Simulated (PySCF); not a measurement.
**Vertical ionisation of several complexes**

Computed with PySCF 2.14.0, PBE0, def2-SVP on the ligands and scalar-relativistic core potentials on the metal (def2; Stuttgart 1997 for actinides; CRENBL for Ra), no spin-orbit coupling, vacuum. One electron is taken off at the relaxed geometry; the lower of the one or two spin states computed is given. Charges are Mulliken's.

```
  compound    state  point group  M–first ligand (Å)  ionisation energy (eV)  −ε(HOMO) (eV)  state after  change of charge on M (e)  spin on M after (e)
[Y(BH4)2]+  singlet           C2               2.122                   16.22          14.12      doublet                       0.17                 0.00
   [YCl2]+  singlet          C2v               2.346                   16.19          13.91      doublet                       0.29                -0.11
[Hf(NC)3]+  singlet          C3v               1.985                   15.67          13.87      doublet                       0.21                -0.02
   [HfOF]+  singlet           Cs               1.710                   17.62          15.04      doublet                       0.47                -0.04
   [CeSF]+  singlet           Cs               2.246                   15.22          12.78      doublet                       0.38                -0.10
```

Q: What follows for compound [PbF3(H2O)]+, state singlet, point group Cs, M–first ligand (Å) 1.982?

A: ionisation energy (eV): 19.42, −ε(HOMO) (eV): 17.04, state after: doublet, change of charge on M (e): 0.20, spin on M after (e): -0.11.

One start shape was tried for each compound. Distances are means of the shortest metal–ligand contacts. Open shells may have lower solutions than those found. Unstable modes were found for [Y(BH4)2]+. Ligands: NC cyanide bound by N.

Time and hardware: 18 timed runs behind this (inputs of 3 to 11 atoms) took 0.9 s to 3.2 min of wall time each (median 10 s), on 2 threads of various AMD EPYC, Arm Neoverse and Intel Xeon processors. The hosts were shared with other jobs.
